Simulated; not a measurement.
Question: These are the eigenvalues of the occupied orbitals of an atom or ion with whole-number occupations (hartree). Calculated with a radial shooting solver on a logarithmic mesh with Libxc functionals: scalar-relativistic Kohn-Sham, RPBE, spin-unpolarised, spherical densities, point nucleus.

1s: -6438.239
2s: -1288.350
2p: -986.6399
3s: -342.0775
3p: -261.2797
3d: -209.6045
4s: -96.15666
4p: -70.03646
4d: -50.34898
4f: -31.50966
5s: -24.55511
5p: -15.99525
5d: -8.97114
6s: -4.82868
6p: -2.66255
5f: -2.52801
6d: -1.03114
7s: -1.01914
7d: -0.31932

Which element is it, and in what charge state? The configuration may be excited.

Answer: Z = 108, hassium, charge +2: Hs2+ in [Rn] 5f14 6d4 7s1 7d1. The list shows which subshells hold electrons but not how many an open one holds; the 1s level, -6438.2 hartree, gives Z - s = 113.5 by -(Z - s)^2/2, which with screening and relativity narrows Z to a few neighbours, and the depths of the outer levels then fix element, charge and occupations together.

Cost: the calculation behind this took 0.31 s of wall time on one thread (processor not recorded).
